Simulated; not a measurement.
Reactions of C3H8AlCl2N (`CC[N](C)[Al]([Cl])[Cl]`).

Program: an electronic-structure code. Geometries: PBE0-D4/def2-TZVP. ΔE: electronic, gas phase. CBS: MP2 limit from def2 TZ/QZ plus the TZ coupled-cluster correction, frozen cores. This one scheme is used for every species. Functionals use def2-TZVPP. Triplets are unrestricted, without spin–orbit coupling. def2 core potentials past Kr. For Br, In outer-core shells are correlated without core-valence functions, which leaves a few kJ/mol of doubt a bond. Scalar relativity is left out up to krypton. Each species was taken in one conformer, which may not be the lowest.

```
                                                                                   reaction  CCSD/CBS(def2) (kJ/mol)  PBE0-D4 (kJ/mol)  ωB97X-V (kJ/mol)
  `CC[N](C)[Al]([Cl])[Cl]` + `C[NH][InH][Cl]` → `CC[N](C)[InH][Cl]` + `C[NH][Al]([Cl])[Cl]`                       -3                 0                 0
                   `CC[N](C)[Al]([Cl])[Cl]` + HBr → `[Cl][Al]([Cl])[Br]` + ethylmethylamine                      -66               -65               -62
                      `CC[N](C)[Al]([Cl])[Cl]` + `OBCl` → `COBCl` + `C[N](C)[Al]([Cl])[Cl]`                       60                59                55
                   `CC[N](C)[Al]([Cl])[Cl]` + H₂S → `[SH][Al]([Cl])[Cl]` + ethylmethylamine                      -21               -26               -21
         `CC[N](C)[Al]([Cl])[Cl]` + `O[SiH](O)S` → `C[Si](O)(O)S` + `C[N](C)[Al]([Cl])[Cl]`                      -50               -53               -50
                              `CC[N](C)[Al]([Cl])[Cl]` + H₂ → `C[N](C)[Al]([Cl])[Cl]` + CH₄                      -66               -64               -64
`CC[N](C)[Al]([Cl])[Cl]` + `[SH][AlH][SH]` → `C[CH2][Al]([SH])[SH]` + `C[NH][Al]([Cl])[Cl]`                      -55               -55               -50
                     `CC[N](C)[Al]([Cl])[Cl]` → `C[N](C)[Al]([Cl])[Cl]` + `[CH2]` (triplet)                      429               437               451
```

Task: Give the CCSD(T)/CBS values in the same order. (An estimate is asked.)

Result: Computed: -4, -63, 61, -19, -50, -62, -54, 441 kJ/mol.

Largest T1 diagnostic: 0.015, for `C[NH][InH][Cl]`.

Wall times of runs on species here (2 to 15 atoms): PBE0-D4/def2-TZVPP single point (19 runs), 0.05 to 12 s each on 2 to 4 threads, plus one NVIDIA H100 GPU for 2 of the runs; wB97X-V/def2-TZVPP single point (19 runs), 0.15 to 16 s each on 2 to 4 threads, plus one NVIDIA H100 GPU for 2 of the runs; CCSD(T)/def2-TZVPP single point (19 runs), 0.1 s to 3.9 min each on 2 to 4 threads, plus one NVIDIA H100 GPU for 2 of the runs; PBE0-D4/def2-TZVP vibrational analysis (17 runs), 0.15 s to 3.8 min each on 2 to 4 threads. They ran on various AMD EPYC, Arm Neoverse and Intel Xeon processors (where recorded). Some hosts and some GPUs were shared, so the times are rough. The program was a development build.
